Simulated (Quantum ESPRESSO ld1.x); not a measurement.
Task: These are the eigenvalues of the occupied orbitals of an atom or ion with whole-number occupations (eV). Calculated with ld1.x of Quantum ESPRESSO 7.5: Dirac Kohn-Sham, relativistic LDA (MacDonald-Vosko exchange, VWN5 correlation), spin-unpolarised, spherical densities, point nucleus.

1s1/2: -147158.467
2s1/2: -30240.222
2p1/2: -29299.876
2p3/2: -23233.538
3s1/2: -9394.075
3p1/2: -8975.131
3p3/2: -7526.930
3d3/2: -6904.837
3d5/2: -6626.491
4s1/2: -3895.378
4p1/2: -3703.762
4p3/2: -3267.690
4d3/2: -2978.598
4d5/2: -2897.043
4f5/2: -2532.231
4f7/2: -2507.356

Which element is it, and in what charge state? The configuration may be excited. Open shells, if any, fill j = l - 1/2 first.

Result: Z = 101, mendelevium, charge +48: Md48+ in [Kr] 4d10 4f7. The list shows which subshells hold electrons but not how many an open one holds; the 1s level, -5408 hartree, gives Z - s = 104.0 by -(Z - s)^2/2, which with screening and relativity narrows Z to a few neighbours, and the depths of the outer levels then fix element, charge and occupations together.

Timing: the run behind this took 0.69 s of wall time on one thread of Intel Xeon at 2.6 GHz. The host was shared with other jobs.
